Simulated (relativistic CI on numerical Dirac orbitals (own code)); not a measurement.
# What each ingredient does to the levels of Fl XV

Base calculation: Dirac-Coulomb-Breit CI, separate exchange-only KLI orbitals for each configuration, model QED (radiative potential, 1s self-energy scaled to tabulated hydrogen-like ionisation energies up to Z = 110 and extrapolated), unscaled Slater integrals.

Configurations in the expansion (outside the closed core [Xe] 4f14 5d10): 5f¹⁴6s²6p⁶, 5f¹⁴6s²6p⁵6d, 5f¹⁴6s²6p⁵6f, 5f¹⁴6s6p⁶6d, 5f¹³6s²6p⁶6d, 5f¹⁴6s²6p⁵7s, 5f¹³6s²6p⁶5g, 5f¹⁴6s²6p⁵6g, 5f¹³6s²6p⁶7s, 5f¹⁴6s6p⁶6f, 5f¹⁴6s²6p⁵7p. Double excitations out of closed p, d and f shells are left out; levels of such configurations are missing from the list, as are those of other unlisted configurations, and high levels can miss mixing partners.

The lowest level and the first level of each name with at least 55 % of one term (blank where a level has no safe partner in the second run):

```csv
Level,Base (cm⁻¹),Shift (cm⁻¹)
5f¹⁴6s²6p⁶ ¹S0,0,0
5f¹⁴6s²6p⁵6d ³P°0,441243,+582
5f¹⁴6s²6p⁵6d ³P°1,455906,+675
5f¹⁴6s²6p⁵6d ³F°3,466735,+632
5f¹⁴6s²6p⁵6d ³D°2,470789,+616
5f¹⁴6s²6p⁵6d ³F°4,510688,+1559
5f¹⁴6s²6p⁵6d ³D°3,535174,+1534
5f¹⁴6s²6p⁵6d ¹P°1,577509,+1448
5f¹⁴6s²6p⁵7s ³P°2,724543,+433
5f¹⁴6s²6p⁵7s ¹P°1,736083,+467
5f¹³6s²6p⁶6d ³P°2,811305,-3564
5f¹³6s²6p⁶6d ³P°1,871371,-2295
5f¹³6s²6p⁶6d ³H°6,873719,-2535
5f¹³6s²6p⁶6d ³H°4,877246,-1932
```

At this charge energies of transitions that change n are usually good to better than 1 %, and those within a shell (Δn = 0) to a few per cent. Levels and lines within the n = 5 or 6 shells can be off by up to 10 % or somewhat more, and those that change n by about 2 %, since core polarisation is missing.

One thing was changed in a second run, which moved the levels as shown. Which?
A. QED terms removed
B. Breit term removed
C. non-relativistic limit
D. valence Slater integrals scaled by 0.9
E. configuration mixing switched off

B. Breit term removed. The Breit term mainly narrows fine-structure intervals, so removing it widens them.

LS names give the leading component of a level, which can be under half, so a name can repeat, a term be missing and a line seem to break the LS rules.

Of two timed runs behind this, the shorter took 1.1 s of wall time and the longer 1.3 s, on one thread of Arm Neoverse V2. The hosts were shared with other jobs.
